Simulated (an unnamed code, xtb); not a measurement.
C5H5FS: which of two isomers lies lower

Structure I is `Cc1csc(F)c1`, a singlet and structure II is `FCc1ccsc1`, a singlet. Both are isolated molecules in the gas phase, relaxed with PBE-D3(BJ)/def2-SVP; each stands in its lowest conformer found.

I (Å):

```xyz
12

C    -0.9952   -0.5842   -0.6678
C     0.1410   -0.7223    0.3055
C     0.0295   -0.5161    1.6681
C     2.3229   -1.1404    1.0054
C     1.4800   -1.0865   -0.0784
F     3.6202   -1.4444    1.0053
S     1.5320   -0.7558    2.5144
H    -1.1755   -1.5332   -1.2150
H    -1.9346   -0.3048   -0.1537
H    -0.7804    0.1931   -1.4309
H    -0.8654   -0.2317    2.2351
H     1.8088   -1.2992   -1.1040
```

II (Å):

```yaml
atoms:
  - { symbol: C, position_ang: [-0.9105, -1.5420, -0.4232] }
  - { symbol: C, position_ang: [0.3241, -0.9044, 0.1492] }
  - { symbol: C, position_ang: [0.3923, -0.2860, 1.4421] }
  - { symbol: C, position_ang: [1.6461, 0.2203, 1.7223] }
  - { symbol: C, position_ang: [1.5323, -0.8509, -0.5209] }
  - { symbol: F, position_ang: [-0.6747, -2.0421, -1.6920] }
  - { symbol: S, position_ang: [2.7489, -0.0518, 0.4156] }
  - { symbol: H, position_ang: [-1.2561, -2.3774, 0.2297] }
  - { symbol: H, position_ang: [-1.7411, -0.8001, -0.4814] }
  - { symbol: H, position_ang: [-0.4550, -0.2180, 2.1395] }
  - { symbol: H, position_ang: [1.9824, 0.7402, 2.6276] }
  - { symbol: H, position_ang: [1.7549, -1.2447, -1.5188] }
```

Runs give these differences E(II) − E(I): GFN2-xTB +1.3 kcal/mol; HF/STO-3G +8.3 kcal/mol (at GFN2-xTB geometries); r2SCAN-D4/def2-SVP −0.5 kcal/mol (at GFN2-xTB geometries).

Estimate which is lower in electronic energy at CCSD(T)/def2-SVP + ΔMP2/def2-TZVPP, and by roughly how much.

The CCSD(T)/def2-SVP + ΔMP2/def2-TZVPP calculation puts structure II lower, by 3.4 kcal/mol.

Level by level:

| level | geometry | E(II) − E(I) (kcal/mol) | departure from the last row (kcal/mol) | job, with rough time for the two |
| --- | --- | --- | --- | --- |
| GFN2-xTB | GFN2-xTB | +1.3 | +4.7 | optimisation |
| HF/STO-3G | GFN2-xTB | +8.3 | +11.7 | single point, 0.4 s |
| r2SCAN-D4/def2-SVP | GFN2-xTB | −0.5 | +2.9 | single point, 5.1 s |
| PBE-D3(BJ)/def2-SVP | PBE-D3(BJ)/def2-SVP | +0.3 | +3.7 | optimisation, 18 s |
| HF/def2-SVP | PBE-D3(BJ)/def2-SVP | −4.4 | −1.0 | part of the CCSD(T) run |
| MP2/def2-SVP | PBE-D3(BJ)/def2-SVP | −2.5 | +1.0 | part of the CCSD(T) run |
| CCSD(T)/def2-SVP | PBE-D3(BJ)/def2-SVP | −2.3 | +1.1 | single point |
| CCSD(T)/def2-SVP + ΔMP2/def2-TZVPP | PBE-D3(BJ)/def2-SVP | −3.4 |  | single point, 71 s |

As drawn, both hold the same kinds of bond in the same numbers. Structure I has 1 methyl group, II 0.

GFN2-xTB, HF/STO-3G put the two in the other order. PBE-D3(BJ)/def2-SVP finds them nearly level. The largest departure from CCSD(T)/def2-SVP + ΔMP2/def2-TZVPP is that of HF/STO-3G, 11.7 kcal/mol. The last row adds to CCSD(T) the change of the MP2 difference between the two basis sets, here −1.1 kcal/mol.

With thermal terms from frequencies at re-optimised GFN2-xTB minima (ideal gas, soft modes damped towards free rotors, one conformer each, 298.15 K, 1 atm): on the last row, ΔE + ΔZPE = −3.4, ΔH = −3.5, ΔG = −3.4 kcal/mol.

The correlated steps freeze 11 core orbitals. Codes used: unnamed code, xtb 6.7.1; the last row on 2 threads of Arm Neoverse V2 on a shared host.
